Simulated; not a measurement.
All-electron atom: Db0.5+ in [Rn] 5f14 6d3.5 7s1 (fractional occupations, a model configuration). All-electron calculation, scalar-relativistic Kohn-Sham, BLYP, spin-unpolarised, spherical densities, finite nucleus; Fermi nuclear charge, rms radius 5.96 fm (estimated from 0.836 A^(1/3) + 0.57 fm). Program: a radial shooting solver on a logarithmic mesh with Libxc functionals.

Radial electron density D(r) = 4 pi r^2 rho(r):

r (bohr),D(r) (e/bohr)
0.001226,57.08
0.001688,78.21
0.002306,102.4
0.003176,128.1
0.004339,149.1
0.005975,159.7
0.008162,155.2
0.01124,141.3
0.01536,138.3
0.02115,165.5
0.02889,206.0
0.03947,210.1
0.05436,175.5
0.07426,183.7
0.1023,212.0
0.1397,161.9
0.1924,146.5
0.2628,154.7
0.362,82.36
0.4945,60.99
0.681,53.57
0.9303,30.68
1.281,15.98
1.75,6.902
2.391,2.664
3.293,1.080
4.499,0.3315
6.195,0.04969
8.464,0.003200

D(r) has 5 maxima, at r = 0.00632, 0.0347, 0.0990, 0.237, 0.544 bohr, and minima at 0.0138, 0.0613, 0.171, 0.468 bohr, inside which lie 1.80, 10.63, 30.26, 63.19 electrons.

Run time: the calculation behind this took 0.31 s of wall time on one thread (processor not recorded).
